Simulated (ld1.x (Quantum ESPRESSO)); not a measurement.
**technetium (Tc) ultrasoft: all-electron and pseudo phase curves**

```
Element                 : technetium
Generator               : ld1.x (Quantum ESPRESSO) 7.5
Type                    : ultrasoft
Functional              : PBE
Relativity              : scalar-relativistic
Frozen core             : [Ar] 3d10
Valence charge          : 15
Reference configuration : 4s2 4p6 4d5 5s2 5p0
Partial waves           : 4s (bound): rcut 1.35, rcutus 1.50 bohr; 5s (bound): rcut 1.35, rcutus 1.50 bohr; 4p (bound): rcut 1.55, rcutus 1.70 bohr; 5p (bound, empty): rcut 1.55, rcutus 1.70 bohr; 4d (bound): rcut 1.10, rcutus 1.40 bohr; 4d channel at 0.3 Ry: rcut 1.10, rcutus 1.40 bohr
Local potential         : all-electron potential smoothed inside 1.15 bohr (lloc = -1)
Core correction         : a·sin(br)/r model core, default radius (core density twice the valence density)
Augmentation charge     : PSQ, inside the norm-conserving radii
```

The phase is arctan(r·u′/u) with u = r·R(r), unwrapped; energies in Ry, scanned from -7 to 5 Ry. A pole is an energy at which the radial function vanishes at the test radius. The pseudo phase is shifted by a multiple of π to meet the all-electron one at the reference energy, and phase errors are pseudo minus all-electron; the curves can meet again beyond the range given. Levels narrower than the energy grid can be missing from the lists of poles.

```json
{"channel": "s", "radius (bohr)": "1.86", "reference energy (Ry)": "-0.37", "poles, all-electron": "-4.88", "poles, pseudo": "-4.88", "unbroken range about the reference energy with phases within 0.05 rad": "below 2.7", "phase error 1 Ry above the reference energy (rad)": "-0.001"}
{"channel": "p", "radius (bohr)": "1.86", "reference energy (Ry)": "-0.10", "poles, all-electron": "-2.49", "poles, pseudo": "-2.49", "unbroken range about the reference energy with phases within 0.05 rad": "the whole range", "phase error 1 Ry above the reference energy (rad)": "-0.000"}
{"channel": "d", "radius (bohr)": "1.86", "reference energy (Ry)": "-0.49", "poles, all-electron": "1.36", "poles, pseudo": "1.36", "unbroken range about the reference energy with phases within 0.05 rad": "the whole range", "phase error 1 Ry above the reference energy (rad)": "-0.000"}
```

The ghost test of this file was not conclusive. Its overlap operator is not positive definite in a basis up to 400 Ry (lowest eigenvalue p -0.01), so the file is unfit for use: the generalised eigenproblem breaks down once the basis is large enough, and its test numbers describe a broken file.

Phases in the d channel:

```json
{"E (Ry)": "-7.00", "all-electron": "1.354", "pseudo": "1.354"}
{"E (Ry)": "-6.74", "all-electron": "1.349", "pseudo": "1.349"}
{"E (Ry)": "-6.48", "all-electron": "1.343", "pseudo": "1.343"}
{"E (Ry)": "-6.22", "all-electron": "1.337", "pseudo": "1.337"}
{"E (Ry)": "-5.96", "all-electron": "1.331", "pseudo": "1.331"}
{"E (Ry)": "-5.70", "all-electron": "1.324", "pseudo": "1.324"}
{"E (Ry)": "-5.44", "all-electron": "1.317", "pseudo": "1.317"}
{"E (Ry)": "-5.18", "all-electron": "1.309", "pseudo": "1.309"}
{"E (Ry)": "-4.92", "all-electron": "1.300", "pseudo": "1.300"}
{"E (Ry)": "-4.66", "all-electron": "1.290", "pseudo": "1.290"}
{"E (Ry)": "-4.40", "all-electron": "1.278", "pseudo": "1.278"}
{"E (Ry)": "-4.14", "all-electron": "1.265", "pseudo": "1.265"}
{"E (Ry)": "-3.88", "all-electron": "1.250", "pseudo": "1.250"}
{"E (Ry)": "-3.62", "all-electron": "1.233", "pseudo": "1.233"}
{"E (Ry)": "-3.36", "all-electron": "1.213", "pseudo": "1.213"}
{"E (Ry)": "-3.10", "all-electron": "1.189", "pseudo": "1.188"}
{"E (Ry)": "-2.84", "all-electron": "1.159", "pseudo": "1.159"}
{"E (Ry)": "-2.58", "all-electron": "1.121", "pseudo": "1.121"}
{"E (Ry)": "-2.32", "all-electron": "1.073", "pseudo": "1.073"}
{"E (Ry)": "-2.06", "all-electron": "1.007", "pseudo": "1.007"}
{"E (Ry)": "-1.80", "all-electron": "0.914", "pseudo": "0.914"}
{"E (Ry)": "-1.54", "all-electron": "0.774", "pseudo": "0.774"}
{"E (Ry)": "-1.28", "all-electron": "0.549", "pseudo": "0.549"}
{"E (Ry)": "-1.02", "all-electron": "0.184", "pseudo": "0.184"}
{"E (Ry)": "-0.76", "all-electron": "-0.311", "pseudo": "-0.311"}
{"E (Ry)": "-0.50", "all-electron": "-0.756", "pseudo": "-0.756"}
{"E (Ry)": "-0.24", "all-electron": "-1.048", "pseudo": "-1.048"}
{"E (Ry)": "0.02", "all-electron": "-1.227", "pseudo": "-1.227"}
{"E (Ry)": "0.28", "all-electron": "-1.343", "pseudo": "-1.343"}
{"E (Ry)": "0.54", "all-electron": "-1.423", "pseudo": "-1.423"}
{"E (Ry)": "0.80", "all-electron": "-1.482", "pseudo": "-1.482"}
{"E (Ry)": "1.06", "all-electron": "-1.528", "pseudo": "-1.528"}
{"E (Ry)": "1.32", "all-electron": "-1.566", "pseudo": "-1.566"}
{"E (Ry)": "1.58", "all-electron": "-1.597", "pseudo": "-1.597"}
{"E (Ry)": "1.84", "all-electron": "-1.625", "pseudo": "-1.625"}
{"E (Ry)": "2.10", "all-electron": "-1.649", "pseudo": "-1.650"}
{"E (Ry)": "2.36", "all-electron": "-1.672", "pseudo": "-1.673"}
{"E (Ry)": "2.62", "all-electron": "-1.694", "pseudo": "-1.695"}
{"E (Ry)": "2.88", "all-electron": "-1.716", "pseudo": "-1.716"}
{"E (Ry)": "3.14", "all-electron": "-1.737", "pseudo": "-1.738"}
{"E (Ry)": "3.40", "all-electron": "-1.759", "pseudo": "-1.760"}
{"E (Ry)": "3.66", "all-electron": "-1.782", "pseudo": "-1.783"}
{"E (Ry)": "3.92", "all-electron": "-1.806", "pseudo": "-1.808"}
{"E (Ry)": "4.18", "all-electron": "-1.833", "pseudo": "-1.835"}
{"E (Ry)": "4.44", "all-electron": "-1.863", "pseudo": "-1.865"}
{"E (Ry)": "4.70", "all-electron": "-1.897", "pseudo": "-1.900"}
{"E (Ry)": "4.96", "all-electron": "-1.936", "pseudo": "-1.941"}
```

The calculation behind this took 2.6 s of wall time on one thread (processor not recorded).
